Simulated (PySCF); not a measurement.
C₂H₃ClF₂Si, SMILES Cl[SiH2]/C(=C\F)F. Heavy atoms are numbered as in [F:1]/[CH:2]=[C:3](/[F:4])[SiH2:5][Cl:6]. Hydrogens are named by the atom that carries them.

Geometry optimised at PBE0-D3(BJ)/def2-SVP. The structure was generated by enumeration; whether it is a known compound was not checked. The values are those of a single conformer.

Level of theory: M06-2X/def2-TZVP (PySCF).

ESP charges are fitted to the potential on shells at 1.4 to 2.0 van der Waals radii. Atomic charges (e), one atom of each kind:

```
atom        Löwdin  meta-Löwdin    IAO  Mulliken  ESP fit
----------  ------  -----------  -----  --------  -------
F1            0.19   (withheld)  -0.26     -0.18    -0.11
C2 (CH)      -0.27   (withheld)   0.14      0.06    -0.05
C3           -0.43        -0.01  -0.06      0.02     0.07
F4            0.17        -0.27  -0.28     -0.20    -0.16
Si5 (SiH2)    0.04   (withheld)   0.85      0.36     0.19
Cl6           0.21        -0.30  -0.32     -0.23    -0.13
H on C2       0.14   (withheld)   0.17      0.15     0.18
H on Si5     -0.02        -0.09  -0.12      0.00     0.01
```

Q: Some entries are withheld; supply them. (Estimate from the structure and the level; the computed values follow.)

A: 
- F1, meta-Löwdin: -0.25
- C2 (CH), meta-Löwdin: 0.16
- Si5 (SiH2), meta-Löwdin: 0.70
- H on C2, meta-Löwdin: 0.14

Q: Give the Mayer and Wiberg (Löwdin basis) orders of the bonds. (The exact figures need the calculation; the answer reports its results.)

A: 
```json
[
 {"bond": "F1–C2", "Mayer": "1.03", "Wiberg": "1.77"},
 {"bond": "C2–C3", "Mayer": "1.78", "Wiberg": "2.03"},
 {"bond": "C3–F4", "Mayer": "0.96", "Wiberg": "1.70"},
 {"bond": "C3–Si5", "Mayer": "0.97", "Wiberg": "1.08"},
 {"bond": "Si5–Cl6", "Mayer": "1.16", "Wiberg": "1.82"}
]
```
